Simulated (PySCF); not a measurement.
**Radial density of Ra⁸²⁺ (radium, charge +82)**

UHF, [He] 2s2 2p2, high-spin 3P determinant. Calculation: PySCF 2.14, in an even-tempered Gaussian basis (18 s from 68 bohr⁻², ratio 2.2; 13 p from 88 bohr⁻², ratio 2.2; 5 d from 320 bohr⁻², ratio 2.4; 5 f from 490 bohr⁻², ratio 2.4; 4 g from 730 bohr⁻², ratio 2.4); scalar relativity by spin-free X2C-1e.

```tsv
r (bohr)	4πr²ρ (e/bohr)	4πr²(ρα − ρβ)
0.0122	105.3	5.9479
0.0206	63.87	17.6326
0.0346	64.31	33.1573
0.0582	62.22	28.0798
0.0979	14.06	6.0621
0.165	0.2688	0.1281
0.277	0.0001137	0.0001
```

Densities and radii are taken from the X2C orbitals without a picture-change correction, which distorts them close to the nucleus.

Spin-orbit coupling is strong in this species (close to jj coupling), so the high-spin LS determinant is a model state, not a physical level.
